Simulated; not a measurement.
Reaction (redistribution): `[CH3][Al]([OH])[O][SiH3]` + `[F][Hf]([Cl])([Cl])[Cl]` → `[CH3][Al]([Cl])[O][SiH3]` + `[OH][Hf]([F])([Cl])[Cl]`

Isolated molecules relaxed with PBE0-D4/def2-TZVP; ΔE leaves out vibrations. CCSD(T)/CBS adds triple-zeta CCSD(T) − MP2 to the extrapolated MP2 energy (def2 sets, frozen cores). DFT in def2-TZVPP. HSE06 is defined as in plane-wave codes. Elements past krypton have def2 core potentials. For Hf outer-core shells are correlated without core-valence functions, which leaves a few kJ/mol of doubt a bond. Each species was taken in one conformer, which may not be the lowest.

```csv
level,ΔE (kcal/mol)
CAM-B3LYP-D4,-2.9
ωB97X-V,-3.4
BLYP,-1.5
PBE0,-2.4
HSE06,-2.4
CCSD/def2-SVP,-5.7
HF/def2-TZVPP,-3.3
HF/def2-QZVPP,-3.0
```

Task: What does CCSD(T)/CBS give? (Estimate.)

Result: Computed: -2.3 kcal/mol. The listed levels differ from it by -0.6, -1.1, 0.8, -0.1, -0.1, -3.4, -1.0, -0.7 kcal/mol.

Largest T1 diagnostic among the species: 0.015.

At CCSD(T), def2-SVP lies −3.0 kcal/mol from the extrapolated value and def2-TZVPP +0.2 kcal/mol. Leaving LDA and LC-ωPBE aside and taking each functional with its dispersion term where it has one, the values, not all of them listed here, spread over 1.9 kcal/mol, from ωB97X-V to B97M-V. In def2-TZVPP, CCSD(T) changes the Hartree–Fock value by +1.2 kcal/mol (the triples alone add +0.4 kcal/mol) and MP2 changes it by +1.4 kcal/mol.

CCSD(T)/CBS has its own doubt, a few kJ/mol and more with outer-core shells, so smaller differences from it don't rank the levels.

Wall times of runs on species here (5 to 12 atoms): LC-wPBE/def2-TZVPP single point (2 runs), 2.4 to 3.7 s each; PBE0-D4/def2-TZVP vibrational analysis (4 runs), 56 s to 3.7 min each. They ran on 2 to 4 threads of Intel Xeon Platinum 8488C or Intel Xeon at 2.6 GHz (where recorded). Some hosts were shared, and the program was a development build.
